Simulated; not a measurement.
The gradient vanishes at this geometry of [H3O2]+ (point group Cs).

```xyz
5

O      0.7867    -0.2224     0.4770
O     -0.4227     0.1226    -0.2777
H      1.4469    -0.2407    -0.2646
H     -0.7524     0.9618     0.1492
H     -1.0586    -0.6213    -0.0838
```
Charge +1, spin multiplicity 1.

A frequency calculation with PBE/def2-TZVP, restricted follows. What does it show?

Minimum. Harmonic wavenumbers (cm⁻¹): 416, 832, 1015, 1127, 1424, 1581, 3384, 3454, 3494.
